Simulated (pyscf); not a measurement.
Single points on ωB97X-D3(BJ)/def2-SVP structures (PySCF, gas phase). Correlated levels are frozen-core, on RHF or UHF. ΔMP2 is the change of the MP2 total energy from the triple- to the quadruple-zeta basis.

Problem. For the elementary gas-phase step HO–Ga(F)–SiH₃ (SMILES [OH][Ga]([F])[SiH3]) → F–Ga (SMILES [F][Ga]) [singlet] + HO–SiH₃ (SMILES O[SiH3]) (singlet surface; Ga–O, Ga–Si broken, O–Si formed), what barrier and reaction energy does CCSD(T)/def2-TZVPP + ΔMP2(QZVPP) give, measured from the reactant's lowest structure found?

Solution. ΔE‡ = 1.22 eV, ΔE = -0.09 eV. Zero-point energy shifts the barrier by -0.02 eV. The reactant structure keeps a soft imaginary mode of 28i cm⁻¹, so it is not strictly a minimum. It is a 1,1-elimination, with an imaginary mode of 213i cm⁻¹. On the product side the descent ends in a bound adduct, 0.44 eV under the separated species and 1.55 eV under the saddle at ωB97X-D3(BJ)/def2-TZVP. HO–Ga(F)–SiH₃ lies 0.77 eV over its isomer F–GaH–O–SiH₃ (electronic energy, ωB97M-D3(BJ)/def2-TZVP). One saddle was located; it need not be the lowest between these sides. The CCSD(T) − MP2 part came from the unnamed code, without density fitting, on the same reference. The frozen core leaves the outer d or s,p core shells of the metals and heavy elements correlated in the MP2 and CC values, and def2-TZVPP describes them poorly, which can shift differences by a few kcal/mol. Elements up to Kr have no core potential and no relativistic terms here.
